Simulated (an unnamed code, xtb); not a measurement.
One start relaxed at several levels (xtb for GFN2-xTB, else the unnamed code in def2-TZVP; the unnamed code runs restricted): tetrasilane (intended: SMILES [SiH3][SiH2][SiH2][SiH3]), bond Si3-Si4 stretched by 1.4 A.

```xyz
14

Si     0.7125     2.1431    -1.3037
Si    -1.3061     1.3273    -0.5262
Si    -1.3361    -0.9929    -0.3381
Si     1.2319    -2.3831     1.9555
H      0.7809     3.5991    -1.4541
H      1.8069     1.7688    -0.4019
H      1.0422     1.5775    -2.6149
H     -2.4128     1.8170    -1.3659
H     -1.6063     1.9108     0.7933
H     -1.1395    -1.5645    -1.6832
H     -2.6686    -1.4950     0.0370
H      1.1277    -1.7980     3.2956
H      1.1848    -3.8369     2.1340
H      2.5822    -2.0729     1.4732
```
Charge 0, spin multiplicity 1.

Bonds are judged by distance (1.2 times the sum of covalent radii, 1.32 for bridging hydrogen, 1.5 where pieces are held stiffly; atoms across a flat four-ring of two O, N, S or halogen bridges, and doubly bridged s-block atoms, are not joined).

```
level                                                    first stationary point  lowering from it (kcal/mol)  final structure  point group  Si–Si bonds (Å)  Si–H bonds (Å)  lowest mode (cm⁻¹)  rough cost (core-s, shared machine)
--------  ---------------------------------------------------------------------  ---------------------------  ---------------  -----------  ---------------  --------------  ------------------  -----------------------------------
GFN2-xTB  very flat minimum (lowest mode 16 cm⁻¹; its symmetry is not resolved)                          0.0       same bonds           C2   2.313 to 2.326  1.464 to 1.474                  16                                    -
PBE                                                                     minimum                          0.0       same bonds           C2   2.350 to 2.352  1.497 to 1.500                  30                                  700
PBE0                                                                    minimum                          0.0       same bonds           C2              [?]             [?]                  30                                 1000
```

Question: Estimate the withheld PBE0 entries.

Answer: 
- PBE0, Si–Si bonds (Å): 2.341 to 2.343
- PBE0, Si–H bonds (Å): 1.488 to 1.491
